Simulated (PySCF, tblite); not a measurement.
Isomers of C3H7ClO3Si. All values are computed: GFN2-xTB (tblite) harmonic vibrations without scaling, gas phase. Against measured fundamentals such values can be off by several per cent, at times by over 20. Modes of hydrogen on silicon can be 10 to 20 % off. One conformer each.

Electronic energies: PBE0/pcSseg-1 single points on the GFN2-xTB geometries (PySCF, gas phase).

```json
{"SMILES": "CO[Si@@H](Cl)OCC=O", "electronic energy, lowest = 0 (kJ/mol)": "114.8"}
{"SMILES": "Cl[Si@H]1OCCOCO1", "electronic energy, lowest = 0 (kJ/mol)": "71.5"}
{"SMILES": "O[Si@H]1OC[C@@H](Cl)CO1", "electronic energy, lowest = 0 (kJ/mol)": "52.2"}
{"SMILES": "CO[Si@H](Cl)OC(C)=O", "electronic energy, lowest = 0 (kJ/mol)": "0.0"}
{"SMILES": "C[Si]1(Cl)OCOCO1", "electronic energy, lowest = 0 (kJ/mol)": "8.1"}
```

Problem. How do GFN2-xTB zero-point energies change the relative energies?

Solution. 
| SMILES | ZPE (kJ/mol) | of it from modes above 1550 cm⁻¹ | electronic (kJ/mol) | with ZPE, lowest = 0 (kJ/mol) | lowest mode (cm⁻¹) | rings |
| --- | --- | --- | --- | --- | --- | --- |
| CO[Si@H](Cl)OC(C)=O | 268.0 | 133.0 | 0.0 | 0.0 | 28 | 0 |
| C[Si]1(Cl)OCOCO1 | 279.7 | 123.9 | 8.1 | 19.8 | 45 | 1 |
| O[Si@H]1OC[C@@H](Cl)CO1 | 275.0 | 123.3 | 52.2 | 59.2 | 58 | 1 |
| Cl[Si@H]1OCCOCO1 | 278.8 | 119.0 | 71.5 | 82.3 | 81 | 1 |
| CO[Si@@H](Cl)OCC=O | 264.8 | 129.5 | 114.8 | 111.6 | 22 | 0 |

The zero-point energies span 14.9 kJ/mol, from `CO[Si@@H](Cl)OCC=O` to `C[Si]1(Cl)OCOCO1`. The order is unchanged.

Problem. And how do the electronic energies of GFN2-xTB itself compare?

Solution. `CO[Si@H](Cl)OC(C)=O` 0.0; `C[Si]1(Cl)OCOCO1` 46.7; `O[Si@H]1OC[C@@H](Cl)CO1` 4.1; `Cl[Si@H]1OCCOCO1` 12.7; `CO[Si@@H](Cl)OCC=O` 120.4 kJ/mol, lowest = 0. Against the energies above, taken from the same isomer `CO[Si@H](Cl)OC(C)=O`, the largest difference is 58.8 kJ/mol.

Problem. What do entropy and thermal enthalpy add at 298.15 K and 1 bar (rigid rotor, harmonic oscillator, one conformer each)?

Solution. 
```
                 SMILES  point group  symmetry number  S (J/(mol K))  H − H(0) (kJ/mol)  ZPE + H − H(0) − TS (kJ/mol)
    CO[Si@H](Cl)OC(C)=O           C1                1          462.4              32.15                         162.3
       C[Si]1(Cl)OCOCO1           Cs                1          408.5              27.50                         185.4
O[Si@H]1OC[C@@H](Cl)CO1           Cs                1          389.7              25.96                         184.8
       Cl[Si@H]1OCCOCO1           C1                1          383.9              24.97                         189.3
```

Not tabulated: `CO[Si@@H](Cl)OCC=O` (lowest mode only 22 cm⁻¹).

Wall times with 15 atoms in the input: PBE0/pcSseg-1 NMR shielding in PySCF (5 runs), 52 to 67 s each. They ran on one thread of Arm Neoverse N1. The hosts were shared with other jobs, which can slow a run.
